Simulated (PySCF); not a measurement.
Isomers of C6H11NSi2. Method: PBE0-D3(BJ)/def2-SVP geometry optimisation, gas phase in PySCF 2.14.0. Energies are electronic, without zero-point or thermal terms, for one conformer each. No frequencies were run at this level. Point groups hold within 0.08 Å.

Problem. Order them by energy at this level, lowest first, and give relative energies in kcal/mol.
A. `[cH:1]1[cH:2][cH:3][n:4]([CH:5]2[SiH2:6][CH2:7][SiH2:8]2)[cH:9]1` with C3–N4–C5–Si6 -57°, N4–C5–Si6–C7 150°, C5–Si6–C7–Si8 -21°, Si6–C7–Si8–C5 21°, N4–C5–Si8–C7 -150°
B. `[CH:1]#[C:2][CH2:3][C:4]#[C:5][Si@H:6]([SiH3:7])[NH:8][CH3:9]` with C5–Si6–N8–C9 68°
C. `[N:1]#[C:2]/[CH:3]=[CH:4]/[CH2:5][SiH2:6]/[CH:7]=[CH:8]\[SiH3:9]` with C3–C4–C5–Si6 97°, C4–C5–Si6–C7 -66°, C5–Si6–C7–C8 84°
D. `[N:1]#[C:2][Si@H:3](/[CH:4]=[CH:5]\[SiH3:6])[CH:7]1[CH2:8][CH2:9]1` with C2–Si3–C4–C5 164°, C2–Si3–C7–C8 145°
E. `[CH3:1][CH:2]([CH3:3])[Si@@H:4]([C:5]#[N:6])[C:7]#[C:8][SiH3:9]` with C1–C2–Si4–C5 -57°

Solution. A (0.0), E (31.1), D (32.5), C (36.3), B (73.6).

As drawn, the lowest has an aromatic ring and a four-membered ring, which the highest lacks; the highest has a C≡C bond, an N–H bond and an Si–Si bond, which the lowest lacks. Neighbours under 2.5 kcal/mol apart (CC(C)[Si@@H](C#N)C#C[SiH3] and N#C[Si@H](/C=C\[SiH3])C1CC1) can change places with a better method, another conformer or zero-point energy.

```csv
SMILES,E (Eh),E rel (kcal/mol),dipole (D),point group,"A, B, C (MHz)"
c1ccn(C2[SiH2]C[SiH2]2)c1,-868.01922,0.0,2.68,near Cs,"2723, 703.9, 659.3"
CC(C)[Si@@H](C#N)C#C[SiH3],-867.96971,31.1,3.93,C1,"1346, 599.6, 476.7"
N#C[Si@H](/C=C\[SiH3])C1CC1,-867.96736,32.5,4.04,C1,"1522, 774.6, 588.4"
N#C/C=C/C[SiH2]/C=C\[SiH3],-867.96135,36.3,4.60,C1,"1302, 857.3, 583.2"
C#CCC#C[Si@H]([SiH3])NC,-867.90199,73.6,1.79,C1,"1536, 503.6, 456.4"
```

Problem. How do the relative energies change in single points at PBE0/pcSseg-1 (no added dispersion term) on the same geometries?

Solution. 
```
                     SMILES  PBE0-D3(BJ)/def2-SVP (kcal/mol)  PBE0/pcSseg-1 (kcal/mol)  shift
  c1ccn(C2[SiH2]C[SiH2]2)c1                              0.0                       0.0    0.0
 CC(C)[Si@@H](C#N)C#C[SiH3]                             31.1                      21.7   -9.4
N#C[Si@H](/C=C\[SiH3])C1CC1                             32.5                      26.9   -5.6
 N#C/C=C/C[SiH2]/C=C\[SiH3]                             36.3                      31.2   -5.1
    C#CCC#C[Si@H]([SiH3])NC                             73.6                      65.7   -7.9
```

Each column counts from its own lowest isomer. The order is unchanged; the largest shift is 9.4 kcal/mol.

Wall time of the runs with 20 atoms in the input: PBE0/pcSseg-1 NMR shielding (5 runs), 27 s to 1.9 min each; PBE0-D3(BJ)/def2-SVP geometry optimisation (5 runs), 3.6 to 14 min each. They ran on one thread of various AMD EPYC and Arm Neoverse processors. This isn't a like-for-like benchmark. The hosts were shared, so the times are rough.
